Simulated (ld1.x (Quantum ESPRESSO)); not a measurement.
## Pseudopotential generation for thorium: PAW, PBE, scalar-relativistic.

thorium (Th), PAW, made with ld1.x (Quantum ESPRESSO) 7.5 (PBE, scalar-relativistic). Core [Xe] 4f14 5d10, reference 5f0 6s2 6p6 6d2 7s2 7p0. Waves: 6s (bound): rcut 2.40, rcutus 3.10 bohr; 7s (bound): rcut 2.40, rcutus 3.10 bohr; 6p (bound): rcut 2.45, rcutus 3.35 bohr; 7p (bound, empty): rcut 2.45, rcutus 3.35 bohr; 6d (bound): rcut 3.15, rcutus 3.75 bohr; 6d channel at 0.2 Ry: rcut 3.15, rcutus 3.75 bohr; 5f (bound, empty): rcut 1.70, rcutus 2.10 bohr; 5f channel at 0.3 Ry: rcut 1.70, rcutus 2.10 bohr. Local part: all-electron potential smoothed inside 1.90 bohr (lloc = -1). Core correction: a·sin(br)/r model core inside 1.44 bohr. Augmentation charge: BESSEL, radius 1.65 bohr.

All-electron outer shells of the reference configuration (PBE, scalar-relativistic, ld1.x):

| shell | level (eV) | outermost node (bohr) | outermost maximum (bohr) |
| --- | --- | --- | --- |
| 5p | -190.57 | 0.42 | 0.73 |
| 5d | -90.90 | 0.44 | 0.83 |
| 6s | -45.89 | 0.81 | 1.42 |
| 6p | -23.33 | 0.93 | 1.67 |
| 7s | -4.41 | 1.82 | 3.53 |
| 5f | -3.80 | 0.46 | 1.15 |
| 6d | -3.08 | 1.13 | 2.43 |
| 7p | -1.25 | 2.27 | 4.89 |

Q: Does the generator finish with these settings?

A: Yes, a potential is produced and its reference levels are reproduced.

Q: What does a ghost test show?

A: Ghost state, extra bound levels that the all-electron valence spectrum of the same l lacks: s at -34.0 eV (p not tested). A true bound ghost makes a file unfit for plane-wave use. The logarithmic derivative shows an extra or strongly shifted pseudo pole above the reference energy (d near 1.07 Ry).

Q: Is the overlap operator S = 1 + Σ q|β⟩⟨β| positive definite (Bessel basis up to 400 Ry)?

A: No: its lowest eigenvalue is -0.262, in the p channel, so the generalised eigenproblem breaks down once the basis is large enough.

Its largest configuration-test error is -2.9 meV (5f0 6s2 6p6 6d2 7s1 7p0). Test run stopped at test 2 of 7 (negative rho).

Its overlap operator is not positive definite in a basis up to 400 Ry (lowest eigenvalue p -0.26), so the file is unfit for use: the generalised eigenproblem breaks down once the basis is large enough, and its test numbers describe a broken file.

Time and hardware: the run behind this took 2 s of wall time on one thread (processor not recorded).
